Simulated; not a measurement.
Two members of one family (Oligo(dimethylsilane)), computed with an electronic-structure code in the gas phase. Binding counts from free atoms in the multiplicity of their measured ground term, without zero-point energy. The structures are stationary points that may keep the symmetry of their start.

First: C[Si](C)(C)[Si](C)(C)[Si](C)(C)[Si](C)(C)[Si](C)(C)[Si](C)(C)C (singlet, charge 0, PBE-D4/def2-SVP geometry).

```xyz
62

C     3.274    2.959   -3.573
Si    1.488    2.374   -3.277
C     0.619    3.617   -2.131
C     0.580    2.321   -4.947
Si    1.567    0.217   -2.325
C     2.247   -0.980   -3.653
C     2.780    0.233   -0.851
Si   -0.571   -0.550   -1.675
C    -0.631   -2.451   -1.873
C    -1.891    0.186   -2.849
Si   -1.195    0.003    0.536
C    -1.053    1.882    0.849
C    -3.043   -0.478    0.674
Si    0.040   -1.098    2.227
C     1.513   -0.012    2.776
C     0.701   -2.801    1.671
Si   -1.333   -1.382    4.126
C    -2.108    0.286    4.613
C    -0.260   -2.000    5.571
C    -2.708   -2.657    3.811
H     3.842    3.017   -2.620
H     3.291    3.968   -4.038
H     3.817    2.266   -4.248
H     0.618    4.631   -2.585
H    -0.435    3.326   -1.942
H     1.129    3.686   -1.149
H     1.066    1.607   -5.644
H     0.587    3.322   -5.430
H    -0.477    2.009   -4.825
H     3.251   -0.658   -4.001
H     1.576   -1.019   -4.537
H     2.338   -2.010   -3.252
H     3.800    0.511   -1.189
H     2.839   -0.761   -0.361
H     2.462    0.971   -0.086
H    -1.620   -2.852   -1.564
H    -0.464   -2.736   -2.933
H     0.144   -2.950   -1.258
H    -2.896   -0.220   -2.614
H    -1.940    1.291   -2.761
H    -1.663   -0.062   -3.907
H    -0.005    2.229    0.743
H    -1.675    2.458    0.132
H    -1.394    2.132    1.875
H    -3.188   -1.569    0.532
H    -3.642    0.048   -0.098
H    -3.457   -0.207    1.667
H     1.168    0.989    3.105
H     2.043   -0.486    3.629
H     2.248    0.131    1.958
H    -0.121   -3.459    1.322
H     1.216   -3.314    2.510
H     1.430   -2.695    0.840
H    -1.324    1.048    4.808
H    -2.767    0.679    3.812
H    -2.720    0.186    5.536
H     0.549   -1.279    5.810
H     0.217   -2.973    5.327
H    -0.870   -2.142    6.488
H    -3.319   -2.809    4.726
H    -2.280   -3.639    3.524
H    -3.388   -2.333    2.996
```

| level | HOMO (eV) | LUMO (eV) | gap (eV) | binding per atom (eV) |
| --- | --- | --- | --- | --- |
| PBE-D4/def2-SVP | -5.15 | -0.54 | 4.61 | 4.00 |
| PBE0-D4/def2-SVP | -6.19 | 0.17 | 6.36 | 3.97 |

Second: C[Si](C)(C)[Si](C)(C)[Si](C)(C)[Si](C)(C)[Si](C)(C)[Si](C)(C)[Si](C)(C)C (singlet, charge 0, PBE-D4/def2-SVP geometry).

```xyz
71

C     3.127   -0.586   -5.583
Si    2.418    0.182   -3.993
C     2.772    2.050   -4.008
C     3.285   -0.597   -2.492
Si    0.085   -0.171   -3.964
C    -0.677    0.926   -5.334
C    -0.304   -1.996   -4.379
Si   -0.881    0.448   -1.896
C     0.029    1.975   -1.200
C    -2.700    0.938   -2.217
Si   -0.909   -1.368   -0.390
C    -2.241   -2.591   -1.015
C     0.753   -2.301   -0.303
Si   -1.522   -0.670    1.786
C    -2.812    0.736    1.707
C    -2.321   -2.162    2.675
Si    0.365   -0.034    3.052
C     1.303   -1.618    3.560
C     1.558    1.101    2.086
Si   -0.332    1.104    5.000
C     1.146    1.289    6.184
C    -0.971    2.836    4.542
C    -1.714    0.143    5.886
H     4.224   -0.417   -5.654
H     2.950   -1.682   -5.614
H     2.657   -0.142   -6.485
H     2.295    2.540   -4.883
H     3.865    2.242   -4.069
H     2.389    2.543   -3.093
H     4.381   -0.421   -2.541
H     2.913   -0.163   -1.542
H     3.119   -1.693   -2.448
H    -0.245    0.682   -6.327
H    -0.486    2.000   -5.134
H    -1.776    0.781   -5.393
H    -1.399   -2.175   -4.410
H     0.131   -2.685   -3.625
H     0.114   -2.267   -5.371
H    -0.446    2.325   -0.260
H    -0.001    2.810   -1.931
H     1.092    1.752   -0.979
H    -3.204    1.251   -1.280
H    -3.271    0.091   -2.649
H    -2.755    1.785   -2.934
H    -2.004   -2.959   -2.033
H    -2.312   -3.469   -0.338
H    -3.240   -2.108   -1.050
H     0.673   -3.163    0.393
H     1.045   -2.694   -1.299
H     1.571   -1.647    0.057
H    -3.688    0.435    1.095
H    -3.179    0.988    2.723
H    -2.385    1.656    1.259
H    -3.233   -2.496    2.138
H    -2.607   -1.905    3.716
H    -1.619   -3.020    2.717
H     0.653   -2.296    4.150
H     2.186   -1.367    4.185
H     1.661   -2.178    2.671
H     2.435    1.363    2.714
H     1.932    0.605    1.167
H     1.062    2.044    1.783
H     1.539    0.298    6.492
H     1.975    1.848    5.703
H     0.853    1.840    7.104
H    -1.840    2.779    3.856
H    -1.288    3.391    5.450
H    -0.180    3.430    4.040
H    -2.624    0.073    5.254
H    -1.393   -0.889    6.135
H    -1.998    0.647    6.835
```

**Question.** Estimate the same table for the second.

**Answer.** 
| level | HOMO (eV) | LUMO (eV) | gap (eV) | binding per atom (eV) |
| --- | --- | --- | --- | --- |
| PBE-D4/def2-SVP | -4.99 | -0.64 | 4.35 | 4.00 |
| PBE0-D4/def2-SVP | -6.00 | 0.06 | 6.06 | 3.98 |

Timing: 13 timed runs behind this (inputs of 62 to 71 atoms) took 4.2 to 38 s of wall time each (median 11 s), on one NVIDIA H100 GPU, with 2 threads of AMD EPYC 7R13. Of these: PBE-D4/def2-SVP single point (5 runs), 4.2 to 19 s each; PBE0-D4/def2-SVP single point (5 runs), 4.7 to 23 s each; PBE-D4/def2-SVP relaxation (2 runs), 28 to 38 s each. Launch command: `dft run in.yaml --threads 2 --pin off --events-out ev --progress --plain --max-ram 32768MiB --backend cuda --devices 0, --max-vram 18GiB`. This isn't a like-for-like benchmark. The hosts and some GPUs were shared, and the program was a development build.
